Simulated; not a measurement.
Reaction (ligand exchange at a B–N bond): `BN(C)CF` + `C[SiH2]N` → `BN[SiH2]C` + `CNCF`

Isolated molecules relaxed with PBE0-D4/def2-TZVP; ΔE leaves out vibrations. CCSD(T)/CBS adds triple-zeta CCSD(T) − MP2 to the extrapolated MP2 energy (def2 sets, frozen cores). This one scheme is used for every species. DFT in def2-TZVPP. B3LYP here is the variant with VWN-RPA as its local correlation; programs differ in this. Each species was taken in one conformer, which may not be the lowest.

`BN(C)CF`:

Z-matrix (Å, degrees):
```
C
N 1 1.452
H 1 1.092 2 110.8
H 1 1.095 2 110.6 3 120.0
H 1 1.088 2 109.3 3 -120.1
C 2 1.421 1 114.2 3 -60.5
B 2 1.392 1 123.8 3 118.6
F 6 1.386 2 110.8 1 67.9
H 6 1.089 2 109.7 1 -172.9
H 6 1.096 2 111.0 1 -49.9
H 7 1.196 2 119.0 1 1.6
H 7 1.196 2 118.6 1 -179.2
```

`C[SiH2]N`:

Cartesian coordinates in Å:
```
C -0.284 -1.228 0.607
Si -0.064 0.608 0.324
N 0.481 1.081 -1.239
H -0.631 -1.420 1.627
H 0.658 -1.765 0.466
H -1.020 -1.649 -0.084
H 0.935 1.118 1.303
H -1.375 1.278 0.546
H 1.437 0.932 -1.517
H -0.138 1.044 -2.032
```

`BN[SiH2]C`:

```xyz
12

B    -0.252   -0.042   -2.189
N    -0.762   -0.163   -0.893
Si   -0.191    0.663    0.540
C     0.729   -0.488    1.681
H    -0.731   -0.686   -3.079
H     0.662    0.707   -2.385
H    -1.533   -0.805   -0.769
H    -1.370    1.223    1.258
H     0.684    1.767    0.076
H     1.059    0.044    2.577
H     0.094   -1.319    1.999
H     1.610   -0.902    1.185
```

`CNCF`:

Cartesian coordinates in Å:
```
C 0.458 0.220 1.116
N -0.316 0.596 -0.050
C -0.221 -0.250 -1.157
F -0.704 -1.554 -0.919
H 0.147 -0.730 1.567
H 1.510 0.130 0.830
H 0.386 1.005 1.869
H -1.276 0.810 0.181
H 0.826 -0.372 -1.449
H -0.810 0.143 -1.988
```

Q: Is it downhill or uphill in electronic energy at CCSD(T)/CBS, and by how much? (Estimate.)

A: Computed: Nearly level: ΔE = +0.02 eV.

Q: What do these levels give: r2SCAN-D4, PBE0-D4, B3LYP-D4, PBE0, SCS-MP2/def2-TZVPP, CCSD/def2-TZVPP? (Best estimate.)

A: The calculation gave: r2SCAN-D4 -0.01, PBE0-D4 -0.01, B3LYP-D4 -0.02, PBE0 -0.01, SCS-MP2/def2-TZVPP 0.02, CCSD/def2-TZVPP 0.01 eV.

Largest T1 diagnostic among the species: 0.012.

In def2-TZVPP, CCSD(T) changes the Hartree–Fock value by +0.07 eV (the triples alone add +0.01 eV) and MP2 changes it by +0.08 eV.

Wall-clock times of runs on species here (10 to 12 atoms): PBE0-D4/def2-TZVPP single point (4 runs), 2.1 to 5 s each on 2 to 4 threads; B3LYP-D4/def2-TZVPP single point (4 runs), 2.9 to 7.5 s each on 2 to 4 threads; r2SCAN-D4/def2-TZVPP single point (4 runs), 3.5 to 8 s each on 2 to 4 threads; PBE0-D4/def2-TZVP relaxation (4 runs), 18 to 37 s each on 2 to 4 threads; CCSD(T)/def2-TZVPP single point (4 runs), 3.9 s to 2.5 min each on 2 to 4 threads, plus one NVIDIA H100 GPU for one of the runs; PBE0-D4/def2-TZVP vibrational analysis (3 runs), 96 s to 3.8 min each on 2 threads. They ran on AMD EPYC 7B13 or Arm Neoverse V2 (where recorded). Some hosts and some GPUs were shared with other jobs. The program was a development build.
